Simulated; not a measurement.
Problem. Species: Es II. Configuration: [Hg] 5f12 6p5 7s1 (not the ground configuration). Calculated with a radial shooting solver on a logarithmic mesh with Libxc functionals: scalar-relativistic Kohn-Sham, XLYP, spin-polarised, spherical densities, point nucleus; open shells are filled with parallel spins first (spin-orbit coupling, left out, can overturn this in heavy ions). Some entries of the table are withheld. Estimate them.

orbital  occ.  eigenvalue (hartree)  <r> (bohr)  r(max) (bohr)
1s up       1             -5122.856     0.01216       0.007034
1s down     1             -5122.854     0.01216       0.007034
2s up       1             -985.9094     0.05104        0.04287
2s down     1             -985.9081     0.05104        0.04287
2p up       3             -794.1075     0.04872        0.03756
2p down     3             -794.1058     0.04872        0.03756
3s up       1             -254.6976      0.1320         0.1221
3s down     1             -254.6872      0.1320         0.1221
3p up       3             -202.4219      0.1382         0.1269
3p down     3             -202.4108      0.1382         0.1269
3d up       5             -162.5441      0.1262         0.1042
3d down     5             -162.5351      0.1262         0.1042
4s up       1             -67.66659      0.2837         0.2709
4s down     1             -67.65880      0.2837         0.2709
4p up       3             -50.67032      0.3093         0.2936
4p down     3             -50.66355      0.3093         0.2936
4d up       5             -35.48411      0.3197         0.2961
4d down     5             -35.47659      0.3197         0.2961
4f up       7             -20.02634      0.3101         0.2536
4f down     7             -20.01550      0.3101         0.2536
5s up       1             -15.60079      0.5774         0.5524
5s down     1             -15.56882      0.5770         0.5522
5p up       3             -10.18194      0.6556         0.6190
5p down     3             -10.14230      0.6551         0.6187
5d up       5              -5.02370      0.7599         0.6913
5d down     5              -4.97668      0.7589         0.6907
6s up       1              -2.37997       1.280          1.165
6s down     1              -2.32030       1.282          1.164
6p up       3              -1.15457       1.638          1.426
6p down     2              -1.10114       1.648          1.429
5f up       7              -0.38964       1.180         0.8532
7s up       1              -0.36279       3.496          3.050
7s down     0              -0.34249       3.574          3.113
5f down     5              -0.33513       1.191         0.8512
6d up       0                   (1)       3.011          2.265
6d down     0                   (2)       3.169          2.344
7p up       0              -0.19707       4.899          4.244
7p down     0              -0.18496       4.938          4.341

Solution. 
(1) 6d up eigenvalue (hartree): -0.24768
(2) 6d down eigenvalue (hartree): -0.21940

The run behind this took 0.5 s (wall time) on one thread (processor not recorded).
